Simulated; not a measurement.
Reactions of `BC(F)[SiH2][SiH3]`.

Isolated molecules relaxed with PBE0-D4/def2-TZVP; ΔE leaves out vibrations. CBS: MP2 limit from def2 TZ/QZ plus the TZ coupled-cluster correction, frozen cores. This one scheme is used for every species. DFT in def2-TZVPP. B3LYP here is the variant with VWN-RPA as its local correlation; programs differ in this. def2 core potentials past Kr. For Ge, Sn outer-core shells are correlated without core-valence functions, which leaves a few kJ/mol of doubt a bond. Scalar relativity is left out up to krypton. One conformer a species, not always the lowest. Close contacts that the SMILES don't draw, and that count in the energies: Cl···B 2.15 Å in `BC(F)Cl`.

| reaction | CCSD(T)/CBS(def2) (kcal/mol) |
| --- | --- |
| `BC(F)[SiH2][SiH3]` + `OB(O)Cl` → `OB(Cl)O[SiH3]` + `BC(F)[SiH3]` | -20.9 |
| `BC(F)[SiH2][SiH3]` + `[SiH3]P` → `[SiH3]P[SiH3]` + `BC(F)[SiH3]` | -6.6 |
| `BC(F)[SiH2][SiH3]` + `N[SiH2]F` → `B[C@@H](F)[Si@@H](N)F` + `[SiH3][SiH3]` | ? |
| `BC(F)[SiH2][SiH3]` + `C[CH2][GeH]([F])[Cl]` → `C[CH2][GeH]([SiH3])[Cl]` + `BC(F)[SiH2]F` | -19.4 |
| `BC(F)[SiH2][SiH3]` + `Cl[SiH2][GeH3]` → `[SiH3][SiH2][SiH2][GeH3]` + `BC(F)Cl` | 27.4 |
| `BC(F)[SiH2][SiH3]` + `[OH][SnH2][OH]` → `[BH2][SnH2][OH]` + `OC(F)[SiH2][SiH3]` | ? |

Q: Fill in the missing values. (An estimate is asked.)

A: the program gave: `BC(F)[SiH2][SiH3]` + `N[SiH2]F` → `B[C@@H](F)[Si@@H](N)F` + `[SiH3][SiH3]`: -2.6 kcal/mol; `BC(F)[SiH2][SiH3]` + `[OH][SnH2][OH]` → `[BH2][SnH2][OH]` + `OC(F)[SiH2][SiH3]`: +28.0 kcal/mol.

Largest T1 diagnostic: 0.014, for `[OH][SnH2][OH]`.

Wall-clock times of runs on species here (6 to 14 atoms): PBE0-D4/def2-TZVPP single point (18 runs), 1.1 to 14 s each; PBE0-D4/def2-TZVP vibrational analysis (14 runs), 20 s to 4 min each. They ran on 2 to 8 threads of various AMD EPYC, Arm Neoverse and Intel Xeon processors (where recorded). Some hosts were shared with other jobs. The program was a development build.
